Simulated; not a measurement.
Isoelectronic series with 70 electrons, all held in the configuration [Xe] 4f14 6s2, which need not be the ground one along the series. All-electron calculation, Dirac Kohn-Sham, PBE, spin-unpolarised, spherical densities, point nucleus. Program: a radial shooting solver on a logarithmic mesh with Libxc functionals. Total energies (hartree) and mean radii <r> (bohr) (* marks an orbital that is empty in some or all of the ions):

ion    E (hartree)  6p1/2*  5d5/2*  5d3/2*   6s1/2   4f7/2   4f5/2   5p3/2
Lu+    -14580.8950   4.036   2.403   2.322   3.267  0.7287  0.7133   1.419
Os6+   -17272.5665   2.272   1.401   1.373   2.072  0.5538  0.5463   1.134
Tl11+  -20251.0024   1.710   1.093   1.072   1.607  0.4632  0.4572  0.9514
Rn16+  -23532.0214   1.395  0.9141  0.8961   1.331  0.4025  0.3972  0.8241
Pa21+  -27136.3709   1.184  0.7915  0.7749   1.141  0.3578  0.3527  0.7289
Cm26+  -31090.8586   1.031  0.7006  0.6848  0.9995  0.3229  0.3180  0.6543
Md31+  -35430.6473  0.9114  0.6298  0.6144  0.8883  0.2948  0.2899  0.5940
Sg36+  -40203.1977  0.8152  0.5727  0.5576  0.7976  0.2715  0.2666  0.5440
Rg41+  -45475.2640  0.7350  0.5256  0.5106  0.7214  0.2518  0.2468  0.5017
Lv46+  -51346.3306  0.6664  0.4859  0.4709  0.6557  0.2349  0.2299  0.4655

5d5/2 drops below 6s1/2 between Lu+ and Os6+. 5d3/2 drops below 6s1/2 between Lu+ and Os6+. 4f7/2 drops below 5p3/2 between Lu+ and Os6+. 4f5/2 drops below 5p3/2 between Lu+ and Os6+.

Run times: 10 timed runs behind this needed 0.19 to 0.3 s of wall time each (median 0.24 s), on one thread (processor not recorded).
